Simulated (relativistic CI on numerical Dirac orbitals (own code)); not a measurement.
Inner-shell lines of Ar II

Calculated at this level of theory: Dirac-Coulomb-Breit CI, orbitals from a KLI potential per configuration, model QED (radiative potential, 1s self-energy scaled to tabulated hydrogen-like ionisation energies), unscaled Slater integrals (own radial code, finite nucleus).

CI space (outside the closed core 2s2 2p6): 1s²3s²3p⁵, 1s3s²3p⁶, 1s3s²3p⁵4p, 1s3s3p⁶4p, 1s²3s3p⁶. Levels of other configurations are missing.

The table holds the strongest lines. The upper levels have an inner-shell vacancy. Auger decay, open to those above the ionisation limit, is not computed, and radiative decays to configurations outside the model are missing too. Absolute energies can be off by a few tenths of a per cent, and with unscaled integrals term splittings come out 10 to 25 % too wide, so close lines can change order. LS names give the leading component, which can be well under half, for lower levels too. Brackets number the levels in order of energy.

| λ (Å) | Upper | Lower | A (s⁻¹) | gA (s⁻¹) |
| --- | --- | --- | --- | --- |
| 3.88589 | 1s3s²3p⁶ ²S1/2 [4] | 1s²3s²3p⁵ ²P°1/2 [2] | 4.63e+12 | 9.27e+12 |
| 3.88567 | 1s3s²3p⁶ ²S1/2 [4] | 1s²3s²3p⁵ ²P°3/2 [1] | 9.18e+12 | 1.84e+13 |
| 3.85891 | 1s3s²3p⁵4p ⁴D3/2 [8] | 1s²3s²3p⁵ ²P°1/2 [2] | 8.27e+09 | 3.31e+10 |
| 3.85883 | 1s3s²3p⁵4p ⁴D1/2 [9] | 1s²3s²3p⁵ ²P°1/2 [2] | 2.99e+09 | 5.98e+09 |
| 3.85879 | 1s3s²3p⁵4p ⁴D5/2 [7] | 1s²3s²3p⁵ ²P°3/2 [1] | 4.38e+10 | 2.63e+11 |
| 3.85873 | 1s3s²3p⁵4p ²S1/2 [11] | 1s²3s²3p⁵ ²P°1/2 [2] | 3.66e+10 | 7.31e+10 |
| 3.8587 | 1s3s²3p⁵4p ⁴D3/2 [8] | 1s²3s²3p⁵ ²P°3/2 [1] | 2.33e+10 | 9.31e+10 |
| 3.85867 | 1s3s²3p⁵4p ²D3/2 [12] | 1s²3s²3p⁵ ²P°1/2 [2] | 8.84e+10 | 3.54e+11 |
| 3.85861 | 1s3s²3p⁵4p ⁴D1/2 [9] | 1s²3s²3p⁵ ²P°3/2 [1] | 1.38e+10 | 2.76e+10 |
| 3.85861 | 1s3s²3p⁵4p ²D5/2 [10] | 1s²3s²3p⁵ ²P°3/2 [1] | 3.76e+11 | 2.26e+12 |
| 3.8586 | 1s3s²3p⁵4p ⁴P3/2 [14] | 1s²3s²3p⁵ ²P°1/2 [2] | 1.06e+11 | 4.23e+11 |
| 3.85853 | 1s3s²3p⁵4p ⁴P1/2 [15] | 1s²3s²3p⁵ ²P°1/2 [2] | 9.70e+09 | 1.94e+10 |
| 3.85852 | 1s3s²3p⁵4p ²S1/2 [11] | 1s²3s²3p⁵ ²P°3/2 [1] | 5.21e+11 | 1.04e+12 |
| 3.85846 | 1s3s²3p⁵4p ⁴P3/2 [16] | 1s²3s²3p⁵ ²P°1/2 [2] | 1.74e+11 | 6.95e+11 |
| 3.85845 | 1s3s²3p⁵4p ²D3/2 [12] | 1s²3s²3p⁵ ²P°3/2 [1] | 3.11e+11 | 1.24e+12 |
| 3.85842 | 1s3s²3p⁵4p ⁴P5/2 [13] | 1s²3s²3p⁵ ²P°3/2 [1] | 4.17e+10 | 2.50e+11 |
| 3.85839 | 1s3s²3p⁵4p ²P1/2 [17] | 1s²3s²3p⁵ ²P°1/2 [2] | 3.79e+11 | 7.57e+11 |
| 3.85838 | 1s3s²3p⁵4p ⁴P3/2 [14] | 1s²3s²3p⁵ ²P°3/2 [1] | 5.19e+10 | 2.07e+11 |
| 3.85831 | 1s3s²3p⁵4p ⁴P1/2 [15] | 1s²3s²3p⁵ ²P°3/2 [1] | 8.37e+09 | 1.67e+10 |
| 3.85825 | 1s3s²3p⁵4p ⁴P3/2 [16] | 1s²3s²3p⁵ ²P°3/2 [1] | 4.66e+10 | 1.86e+11 |
| 3.85818 | 1s3s²3p⁵4p ²P1/2 [17] | 1s²3s²3p⁵ ²P°3/2 [1] | 1.23e+09 | 2.47e+09 |
| 3.85771 | 1s3s²3p⁵4p ²D3/2 [18] | 1s²3s²3p⁵ ²P°1/2 [2] | 1.39e+11 | 5.55e+11 |
| 3.85749 | 1s3s²3p⁵4p ²D3/2 [18] | 1s²3s²3p⁵ ²P°3/2 [1] | 1.59e+10 | 6.37e+10 |
| 3.85746 | 1s3s²3p⁵4p ²D5/2 [19] | 1s²3s²3p⁵ ²P°3/2 [1] | 9.14e+10 | 5.49e+11 |
| 3.8574 | 1s3s²3p⁵4p ²P1/2 [20] | 1s²3s²3p⁵ ²P°1/2 [2] | 1.36e+11 | 2.72e+11 |
| 3.85739 | 1s3s²3p⁵4p ²P3/2 [21] | 1s²3s²3p⁵ ²P°1/2 [2] | 3.84e+10 | 1.54e+11 |
| 3.85729 | 1s3s3p⁶4p ⁴P°3/2 [24] | 1s²3s3p⁶ ²S1/2 [3] | 8.64e+08 | 3.46e+09 |
| 3.85718 | 1s3s²3p⁵4p ²P1/2 [20] | 1s²3s²3p⁵ ²P°3/2 [1] | 4.92e+10 | 9.84e+10 |
| 3.85717 | 1s3s²3p⁵4p ²P3/2 [21] | 1s²3s²3p⁵ ²P°3/2 [1] | 1.08e+11 | 4.32e+11 |
| 3.85699 | 1s3s3p⁶4p ²P°3/2 [26] | 1s²3s3p⁶ ²S1/2 [3] | 4.46e+11 | 1.78e+12 |
| 3.85698 | 1s3s3p⁶4p ²P°1/2 [27] | 1s²3s3p⁶ ²S1/2 [3] | 4.47e+11 | 8.94e+11 |
| 3.85684 | 1s3s²3p⁵4p ²S1/2 [22] | 1s²3s²3p⁵ ²P°1/2 [2] | 1.62e+10 | 3.24e+10 |
| 3.85662 | 1s3s²3p⁵4p ²S1/2 [22] | 1s²3s²3p⁵ ²P°3/2 [1] | 1.09e+10 | 2.17e+10 |
| 3.855 | 1s3s3p⁶4p ²P°1/2 [28] | 1s²3s3p⁶ ²S1/2 [3] | 1.25e+11 | 2.50e+11 |
| 3.85497 | 1s3s3p⁶4p ²P°3/2 [29] | 1s²3s3p⁶ ²S1/2 [3] | 1.24e+11 | 4.96e+11 |

Time and hardware: the run behind this took 0.17 s (wall time) on one thread (processor not recorded).
